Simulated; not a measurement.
Reaction (ligand exchange at the Sb–Te bond): `[SbH2][TeH]` + `C=C=N` → `C=C=[N][SbH2]` + H₂Te

Gas-phase electronic energies from the program, PBE0-D4/def2-TZVP geometries. CCSD(T)/CBS adds triple-zeta CCSD(T) − MP2 to the extrapolated MP2 energy (def2 sets, frozen cores). This one scheme is used for every species. Functionals use def2-TZVPP. B3LYP here is the variant with VWN-RPA as its local correlation; programs differ in this. def2 core potentials past Kr. For Sb, Te outer-core shells are correlated without core-valence functions, which leaves a few kJ/mol of doubt a bond. One conformer a species, not always the lowest.

| level | ΔE (kJ/mol) |
| --- | --- |
| B3LYP-D4 | 72.8 |
| BLYP | 70.6 |
| r2SCANh | 77.8 |
| BHLYP | 75.2 |
| CAM-B3LYP | 69.3 |
| LC-ωPBE | 73.7 |
| CCSD/def2-SVP | 80.2 |
| CCSD/CBS(def2) | 78.3 |

Problem. What does CCSD(T)/CBS give? (Best estimate.)

Solution. Computed: +76.9 kJ/mol. The listed levels differ from it by -4.1, -6.3, 0.9, -1.7, -7.6, -3.2, 3.3, 1.4 kJ/mol.

Largest T1 diagnostic among the species: 0.015.

Leaving LDA and LC-ωPBE aside and taking each functional with its dispersion term where it has one, the values, not all of them listed here, spread over 21.8 kJ/mol, from B97M-V to HSE06-D4. From PBE to PBE0 (25 % exact exchange), in def2-TZVPP and without D4, ΔE moves by +3.4 kJ/mol. In def2-TZVPP, CCSD(T) changes the Hartree–Fock value by −8.5 kJ/mol (the triples alone add −1.4 kJ/mol) and MP2 changes it by −6.7 kJ/mol.

CCSD(T)/CBS has its own doubt, a few kJ/mol and more with outer-core shells, so smaller differences from it don't rank the levels.

Wall times of runs on species here (3 to 8 atoms): HSE06-D4/def2-TZVPP single point, 0.35 s on 2 threads; B3LYP-D4/def2-TZVPP single point (4 runs), 0.35 to 3.7 s each on 2 to 4 threads; B97M-V/def2-TZVPP single point (4 runs), 0.9 to 7 s each on 2 to 4 threads; PBE0-D4/def2-TZVP vibrational analysis (4 runs), 1.5 s to 1.8 min each on 2 to 4 threads. They ran on Arm Neoverse V2 or Intel Xeon Platinum 8375C (where recorded). Some hosts were shared, so the times are rough. The program was a development build.
